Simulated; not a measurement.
**Molecular dynamics of AlClH2Te**

Input file:

```yaml
crystal:
  periodic: [false, false, false]
  atoms:
    - { symbol: Cl, position_ang: [-2.40401, 0.074477, 0.15394] }
    - { symbol: Al, position_ang: [-0.420875, -0.460751, -0.324148] }
    - { symbol: Te, position_ang: [1.396702, 1.331062, -0.442064] }
    - { symbol: H, position_ang: [-0.16571, -1.995342, -0.581056] }
    - { symbol: H, position_ang: [1.593893, 1.050544, 1.193329] }
basis:
  gaussian: { orbitals: def2-SVP }
hamiltonian:
  xc: r2scan
  dispersion: d4
md:
  timestep: 0.25
  n_steps: 150
  ensemble: nvt_nose_hoover
  temperature: 400.0
  initial_velocities: maxwell_boltzmann
  seed: 97984
  nose_hoover: { tau: 300.0, chain_length: 3 }
scf:
  lower_state_search: "off"
```

Run as:

```bash
$ dft run input.yaml --threads 1 --pin off --max-ram 2048MiB --backend cpu --events-out ev --progress --plain --runs-dir out
```

It starts from a relaxed structure.

Output, in part (one step line in 6, the closing report, with atoms numbered from 0):

```
md step     0: t =     0.00 fs  T =   400.0 K  F+E_penalty+E_count = -26443.03697077 eV  E_kin = 0.155112 eV  conserved = -26442.88185877 eV  (14 SCF iters)
md step     6: t =     1.50 fs  T =   380.1 K  F+E_penalty+E_count = -26443.02923235 eV  E_kin = 0.147385 eV  conserved = -26442.88184738 eV  (13 SCF iters)
md step    12: t =     3.00 fs  T =   336.7 K  F+E_penalty+E_count = -26443.01239740 eV  E_kin = 0.130574 eV  conserved = -26442.88182400 eV  (13 SCF iters)
md step    18: t =     4.50 fs  T =   300.6 K  F+E_penalty+E_count = -26442.99836635 eV  E_kin = 0.116550 eV  conserved = -26442.88181799 eV  (13 SCF iters)
md step    24: t =     6.00 fs  T =   279.7 K  F+E_penalty+E_count = -26442.99027623 eV  E_kin = 0.108446 eV  conserved = -26442.88183488 eV  (13 SCF iters)
md step    30: t =     7.50 fs  T =   252.9 K  F+E_penalty+E_count = -26442.97991293 eV  E_kin = 0.098074 eV  conserved = -26442.88184714 eV  (13 SCF iters)
md step    36: t =     9.00 fs  T =   203.7 K  F+E_penalty+E_count = -26442.96083114 eV  E_kin = 0.079006 eV  conserved = -26442.88183843 eV  (13 SCF iters)
md step    42: t =    10.50 fs  T =   142.8 K  F+E_penalty+E_count = -26442.93717453 eV  E_kin = 0.055374 eV  conserved = -26442.88181922 eV  (13 SCF iters)
md step    48: t =    12.00 fs  T =    96.0 K  F+E_penalty+E_count = -26442.91901217 eV  E_kin = 0.037229 eV  conserved = -26442.88180702 eV  (12 SCF iters)
md step    54: t =    13.50 fs  T =    80.4 K  F+E_penalty+E_count = -26442.91295408 eV  E_kin = 0.031172 eV  conserved = -26442.88181058 eV  (13 SCF iters)
md step    60: t =    15.00 fs  T =    91.1 K  F+E_penalty+E_count = -26442.91713515 eV  E_kin = 0.035344 eV  conserved = -26442.88182608 eV  (13 SCF iters)
md step    66: t =    16.50 fs  T =   107.2 K  F+E_penalty+E_count = -26442.92338207 eV  E_kin = 0.041587 eV  conserved = -26442.88183896 eV  (13 SCF iters)
md step    72: t =    18.00 fs  T =   112.0 K  F+E_penalty+E_count = -26442.92521725 eV  E_kin = 0.043439 eV  conserved = -26442.88183408 eV  (12 SCF iters)
md step    78: t =    19.50 fs  T =   113.0 K  F+E_penalty+E_count = -26442.92555734 eV  E_kin = 0.043811 eV  conserved = -26442.88181491 eV  (12 SCF iters)
md step    84: t =    21.00 fs  T =   135.0 K  F+E_penalty+E_count = -26442.93407134 eV  E_kin = 0.052347 eV  conserved = -26442.88180852 eV  (12 SCF iters)
md step    90: t =    22.50 fs  T =   185.8 K  F+E_penalty+E_count = -26442.95377827 eV  E_kin = 0.072059 eV  conserved = -26442.88182712 eV  (12 SCF iters)
md step    96: t =    24.00 fs  T =   241.3 K  F+E_penalty+E_count = -26442.97528352 eV  E_kin = 0.093577 eV  conserved = -26442.88184694 eV  (13 SCF iters)
md step   102: t =    25.50 fs  T =   274.7 K  F+E_penalty+E_count = -26442.98817566 eV  E_kin = 0.106512 eV  conserved = -26442.88184633 eV  (13 SCF iters)
md step   108: t =    27.00 fs  T =   285.4 K  F+E_penalty+E_count = -26442.99226232 eV  E_kin = 0.110661 eV  conserved = -26442.88183141 eV  (13 SCF iters)
md step   114: t =    28.50 fs  T =   293.2 K  F+E_penalty+E_count = -26442.99522217 eV  E_kin = 0.113683 eV  conserved = -26442.88181948 eV  (13 SCF iters)
md step   120: t =    30.00 fs  T =   314.5 K  F+E_penalty+E_count = -26443.00344699 eV  E_kin = 0.121960 eV  conserved = -26442.88182120 eV  (13 SCF iters)
md step   126: t =    31.50 fs  T =   347.3 K  F+E_penalty+E_count = -26443.01610117 eV  E_kin = 0.134661 eV  conserved = -26442.88183510 eV  (13 SCF iters)
md step   132: t =    33.00 fs  T =   372.3 K  F+E_penalty+E_count = -26443.02577478 eV  E_kin = 0.144387 eV  conserved = -26442.88184987 eV  (13 SCF iters)
md step   138: t =    34.50 fs  T =   370.4 K  F+E_penalty+E_count = -26443.02496632 eV  E_kin = 0.143649 eV  conserved = -26442.88184957 eV  (13 SCF iters)
md step   144: t =    36.00 fs  T =   343.7 K  F+E_penalty+E_count = -26443.01451487 eV  E_kin = 0.133286 eV  conserved = -26442.88182968 eV  (13 SCF iters)
md step   150: t =    37.50 fs  T =   319.9 K  F+E_penalty+E_count = -26443.00519443 eV  E_kin = 0.124047 eV  conserved = -26442.88181171 eV  (13 SCF iters)
Total energy: -26443.00520383 eV, -971.7625175280 hartree
Atom 0 at    -2.402747     0.044717     0.159363 Å, force    -0.918415     0.192065     0.366798 eV/Å
Atom 1 at    -0.461460    -0.411105    -0.317269 Å, force     0.998343     0.446545    -0.303533 eV/Å
Atom 2 at     1.406555     1.323649    -0.443238 Å, force     0.042776    -0.000053     0.092468 eV/Å
Atom 3 at    -0.077338    -1.802385    -0.821975 Å, force    -0.041316    -0.765333    -0.194007 eV/Å
Atom 4 at     1.300198     1.513658     1.208039 Å, force    -0.081388     0.126776     0.038274 eV/Å
Dipole moment:     0.049435    -0.098902     0.081207 e Å
```

All steps were run. The conserved energy stayed within 0.011 meV per atom of its start (net change 0.0094 meV per atom), so the integration is sound. The mean temperature of the second half is 31 % below the set value. A run of 0.037 ps of so small a system gives no equilibrium averages.

The same pairs are bonded in the first frame and the last. Pairs count as bonded within 1.25 times the sum of covalent radii (0.12 Å more for H–H).

Last frame:

```xyz
5
Properties=species:S:1:pos:R:3
Cl -2.403 0.045 0.159
Al -0.462 -0.411 -0.317
Te 1.407 1.324 -0.443
H -0.077 -1.802 -0.822
H 1.300 1.514 1.208
```

Time of the run: 5.5 min on 1 thread of Arm Neoverse V1 (shared host), peak memory 0.1 GiB.
